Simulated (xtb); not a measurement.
xtb input (GFN2-xTB):

```bash
xtb mol.xyz --gfn 2 --sp --chrg 1 --uhf 0
```
mol.xyz:
```
4

Sn     0.00000000    -0.00000000    -0.00000000
F     -1.55442281    -1.00239212     0.08359758
F     -0.03709134     1.70788861    -0.71396746
F      1.59151415    -0.70549649     0.63036988
```

End of the output:

```
         :::::::::::::::::::::::::::::::::::::::::::::::::::::
         ::                     SUMMARY                     ::
         :::::::::::::::::::::::::::::::::::::::::::::::::::::
         :: total energy             -15.763306197846 Eh    ::
         :: gradient norm              0.031783315512 Eh/a0 ::
         :: HOMO-LUMO gap              3.202536163441 eV    ::
         ::.................................................::
         :: SCC energy               -15.772444021527 Eh    ::
         :: -> isotropic ES            0.098822242506 Eh    ::
         :: -> anisotropic ES          0.006129557080 Eh    ::
         :: -> anisotropic XC         -0.009256354583 Eh    ::
         :: -> dispersion             -0.001387701815 Eh    ::
         :: repulsion energy           0.009137823681 Eh    ::
         :: add. restraining           0.000000000000 Eh    ::
         :: total charge               1.000000000000 e     ::
         :::::::::::::::::::::::::::::::::::::::::::::::::::::

           -------------------------------------------------
          |                Property Printout                |
           -------------------------------------------------

    * Orbital Energies and Occupations

         #    Occupation            Energy/Eh            Energy/eV
      -------------------------------------------------------------
         1        2.0000           -1.2651492             -34.4265
         2        2.0000           -1.1272231             -30.6733
         3        2.0000           -1.1272231             -30.6733
         4        2.0000           -1.0414016             -28.3380
         5        2.0000           -0.8476641             -23.0661
         6        2.0000           -0.8476641             -23.0661
         7        2.0000           -0.8371552             -22.7802
         8        2.0000           -0.8330743             -22.6691
         9        2.0000           -0.8330743             -22.6691
        10        2.0000           -0.8289072             -22.5557
        11        2.0000           -0.8289072             -22.5557
        12        2.0000           -0.8267561             -22.4972 (HOMO)
        13                         -0.7090651             -19.2946 (LUMO)
        14                         -0.5100925             -13.8803
        15                         -0.4796682             -13.0524
        16                         -0.4796682             -13.0524
        17                         -0.4371882             -11.8965
        18                         -0.4371882             -11.8965
        19                         -0.3783806             -10.2963
        20                          0.0694072               1.8887
        21                          0.0694072               1.8887
      -------------------------------------------------------------
                  HL-Gap            0.1176910 Eh            3.2025 eV
             Fermi-level           -0.7679106 Eh          -20.8959 eV

     #   Z          covCN         q      C6AA      α(0)
     1  50 Sn       2.134     0.785   407.557    42.982
     2   9 F        0.711     0.072     8.784     3.500
     3   9 F        0.711     0.072     8.784     3.500
     4   9 F        0.711     0.072     8.784     3.500

 Mol. C6AA /au·bohr⁶  :        802.556962
 Mol. C8AA /au·bohr⁸  :      67147.333243
 Mol. α(0) /au        :         53.481191

Wiberg/Mayer (AO) data.
largest (>0.10) Wiberg bond orders for each atom

 ---------------------------------------------------------------------------
     #   Z sym  total        # sym  WBO       # sym  WBO       # sym  WBO
 ---------------------------------------------------------------------------
     1  50 Sn   2.883 --     4 F    0.961     2 F    0.961     3 F    0.961
     2   9 F    1.574 --     1 Sn   0.961     3 F    0.306     4 F    0.306
     3   9 F    1.574 --     1 Sn   0.961     2 F    0.306     4 F    0.306
     4   9 F    1.574 --     1 Sn   0.961     3 F    0.306     2 F    0.306
 ---------------------------------------------------------------------------

Topologies differ in total number of bonds
Writing topology from bond orders to xtbtopo.mol

molecular dipole:
                 x           y           z       tot (Debye)
 q only:        0.000      -0.000       0.000
   full:        0.000      -0.000       0.000       0.000
molecular quadrupole (traceless):
                xx          xy          yy          xz          yz          zz
 q only:        0.586       0.143       0.381       0.346      -0.672      -0.967
  q+dip:       -0.132      -0.032      -0.086      -0.078       0.151       0.217
   full:       -1.893      -0.462      -1.233      -1.119       2.173       3.125

           -------------------------------------------------
          | TOTAL ENERGY              -15.763306197846 Eh   |
          | GRADIENT NORM               0.031783315512 Eh/α |
          | HOMO-LUMO GAP               3.202536163441 eV   |
           -------------------------------------------------
Note: The following floating-point exceptions are signalling: IEEE_UNDERFLOW_FLAG IEEE_DENORMAL
normal termination of xtb

------------------------------------------------------------------------
------------------------------------------------------------------------
 total:
 SCF:
```
